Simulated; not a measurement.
Species: the americium ion Am22+. Configuration: [Xe] 4f14 5d5 (the NIST ground configuration). Calculated with a radial shooting solver on a logarithmic mesh with Libxc functionals: non-relativistic Kohn-Sham, LDA (Slater exchange, Perdew-Wang correlation), spin-unpolarised, spherical densities, point nucleus; relativity is left out, which matters for an element this heavy.

Unscreened Slater integrals over Kohn-Sham orbitals (hartree). Empty in this configuration: 6s.

\begin{tabular}{lr}
integral & value \\ \hline
F0(5d,5d) & 1.2154 \\
F2(5d,5d) & 0.64864 \\
F4(5d,5d) & 0.44856 \\
F0(5d,5p) & 1.2469 \\
F2(5d,5p) & 0.66758 \\
G1(5d,5p) & 0.84753 \\
G3(5d,5p) & 0.54227 \\
F0(5d,5s) & 1.2613 \\
G2(5d,5s) & 0.66142 \\
F0(5d,4f) & 1.5223 \\
F2(5d,4f) & 0.44449 \\
F4(5d,4f) & 0.22254 \\
G1(5d,4f) & 0.12548 \\
G3(5d,4f) & 0.13493 \\
G5(5d,4f) & 0.11427 \\
F0(5d,6s) & 0.89032 \\
G2(5d,6s) & 0.10736 \\
F0(5p,5p) & 1.2821 \\
F2(5p,5p) & 0.69418 \\
F0(5p,5s) & 1.2980 \\
G1(5p,5s) & 0.90232 \\
F0(5p,4f) & 1.5851 \\
F2(5p,4f) & 0.48651 \\
G2(5p,4f) & 0.13768 \\
G4(5p,4f) & 0.13122 \\
F0(5p,6s) & 0.90090 \\
G1(5p,6s) & 0.087648 \\
F0(5s,5s) & 1.3148 \\
F0(5s,4f) & 1.6161 \\
G3(5s,4f) & 0.14106 \\
F0(5s,6s) & 0.90569 \\
G0(5s,6s) & 0.062330 \\
F0(4f,4f) & 2.7928 \\
F2(4f,4f) & 1.4578 \\
F4(4f,4f) & 0.94566 \\
F6(4f,4f) & 0.68998 \\
F0(4f,6s) & 1.0090 \\
G3(4f,6s) & 0.043910 \\
F0(6s,6s) & 0.76363 \\
\end{tabular}

Derived for the open shells (J is the average intra-shell exchange parameter used in DFT+U). 5d: Racah B = F2/49 - 5 F4/441 = 0.008152 hartree, C = 35 F4/441 = 0.03560 hartree, C/B = 4.37, F4/F2 = 0.692, J = (F2 + F4)/14 = 0.07837 hartree.

Cost: the run behind this took 0.11 s on one thread (processor not recorded).
